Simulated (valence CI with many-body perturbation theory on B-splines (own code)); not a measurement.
# Bh⁹³⁺: key properties

Calculated by valence CI with perturbative core correlation (CI+MBPT): four valence electrons over a frozen Dirac-Fock core [Ne], radial functions for each j: 11 s, 11 p, 10 d, 8 f, 5 g, 2 h, with the one-electron correlation potential Σ1 (screened to all orders), the two-electron term Σ2, the three-electron term Σ3, Breit, model QED; selected single and double excitations, second order for the rest, scaled by the run's own slope (own B-spline code, finite nucleus).

No measured spectrum was set against this ion. As an estimate, large intervals hold to a few tenths of a per cent, small ones and those within an open d or f shell to about a per cent. Among the levels kept, up to 690 cm⁻¹ of a level comes from second order outside the variational space, and about a tenth of that is noise between levels of different J, which matters for small intervals.

Levels are named by their leading jj configuration (3d3/2^4 stands for four electrons in 3d with j = 3/2), which in mixed levels can hold well under half, so a name can repeat and another be missing.

Rates and lifetimes use the calculated energies. Strong lines usually hold to 10 to 20 %, long lifetimes can be off by a factor of two.

(1) What is the ground level?

(2) What is the ionisation energy?

(3) Among levels below 8330.8 eV, which E1 lines absorb most strongly from the ground level?

(4) Where does the other parity begin?

(5) Name the longest-lived excited levels whose lifetime is computed, and their main decay.

(6) How well does LS coupling describe the low levels?

Results:

(1) (3s^2 3p1/2^2) J=0, composition 67 % 3s²3p² ³P + 33 % 3s²3p² ¹S.

(2) 17022 eV; NIST lists 17000 ± 400 eV (theoretical).

(3) to (3s^2 3p1/2 3d3/2) J=1 at 0.4522 nm, f = 1.77; to (3s 3p1/2^2 4p1/2) J=1 at 0.1496 nm, f = 0.288; to (3s 3p1/2^2 3p3/2) J=1 at 0.4681 nm, f = 0.120.

(4) At (3s 3p1/2^2 3p3/2) J=2, 2616.0 eV.

(5) (3s^2 3p1/2 3p3/2) J=2 at 2313.3 eV lives 139 ps, mostly by E2 to (3s^2 3p1/2^2) J=0; (3s^2 3p1/2 3d3/2) J=2 at 2652.6 eV lives 31.6 ps, mostly by E1 to (3s^2 3p1/2 3p3/2) J=2.

(6) Among the lowest 20 levels the leading LS term, summed over configurations, holds 58 % on average. For single configurations the figures are 53 % in LS and 90 % in jj coupling. Terms mix most in the J = 2 level at 3469.3 eV, where the leading one holds 27 %.

Time and hardware: the calculation behind this needed 97 s on one thread of Arm Neoverse V2. The host was shared with other jobs.
